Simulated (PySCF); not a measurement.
# Basis and Hamiltonian dependence of the ionisation energy of Po

Po [Xe] 4f14 5d10 6s2 6p4 (3P) → Po⁺ [Xe] 4f14 5d10 6s2 6p3 (4S). Calculated with PySCF 2.14 from differences of total energies of unrestricted determinants, without spin-orbit coupling. Values in eV.

```
                                                                               basis    Hamiltonian  functions    UHF    PBE   PBE0  MP2 (valence)  CCSD(T) (valence)  CCSD(T) (valence and next inner shell)
                                def2-SVP with the def2 core potential (60 electrons)            ECP         26  7.232  8.245  8.242          7.635              7.684                                     n/a
                                                      aug-cc-pwCVDZ-PP with ECP60MDF            ECP         48  7.238  8.283  8.265          7.687                n/a                                   7.814
         aug-cc-pVTZ-PP with one added diffuse shell each of d, f type with ECP60MDF            ECP         67  7.266  8.303  8.284          7.900              8.050                                     n/a
                                                                     aug-cc-pVTZ-DK3  spin-free X2C         84  7.270  8.311  8.291          7.903              8.053                                     n/a
                             def2-QZVPPD with the def2 core potential (60 electrons)            ECP         91  7.266  8.309  8.287          7.983              8.141                                     n/a
                                                        aug-cc-pVQZ-PP with ECP60MDF            ECP         92  7.264  8.308  8.287          7.996              8.152                                     n/a
                                                      aug-cc-pwCVTZ-PP with ECP60MDF            ECP         96  7.270  8.314  8.292          7.922              8.076                                     n/a
                   x2c-TZVPPall with one added diffuse shell each of s, p, d, f type  spin-free X2C         99  7.297  8.338  8.317          7.920              8.071                                   8.132
aug-cc-pVQZ-PP with one added diffuse shell each of s, p, d, f, g type with ECP60MDF            ECP        117  7.265  8.308  8.287          7.997                n/a                                     n/a
                                                                     aug-cc-pVQZ-DK3  spin-free X2C        118  7.278    n/a    n/a          8.008              8.163                                     n/a
                                                                   aug-cc-pwCVTZ-DK3  spin-free X2C        125  7.280  8.327  8.306          7.935              8.087                                     n/a
                 aug-cc-pwCVTZ-DK3 with one added diffuse shell each of s, d, f type  spin-free X2C        138  7.280  8.327  8.306          7.935                n/a                                     n/a
                                                                        x2c-QZVPPall  spin-free X2C        142  7.278  8.320  8.300          7.992                n/a                                     n/a
```

Problem. Estimate the row for aug-cc-pVDZ-PP with ECP60MDF (ECP, 32 functions).

Solution. From the rows with the same Hamiltonian and similar size; the calculation gives UHF 7.24; PBE 8.28; PBE0 8.26; MP2 (valence) 7.67; CCSD(T) (valence) 7.74 (eV).

Extrapolation of CCSD(T) (valence) from aug-cc-pVTZ-DK3 and aug-cc-pVQZ-DK3: the correlation parts are 0.783 and 0.885 eV; with the X⁻³ form and unrounded values, (4³ × 0.885 − 3³ × 0.783)/(4³ − 3³) = 0.959 eV, and adding the Hartree-Fock value 7.278 eV of the larger basis gives 8.238 eV.

Frozen in the all-electron rows: valence: [Xe] 4f14 5d10; valence and next inner shell: [Kr] 4d10 4f14; with a core potential, the same shells as far as they lie outside it.

Spin-orbit coupling is strong in these open shells (close to jj coupling), so the scalar numbers refer to model states.

Between the lowest levels the reference is 8.418 eV (measured; NIST Atomic Spectra Database, ionization energies); it includes spin-orbit coupling, which these numbers lack.
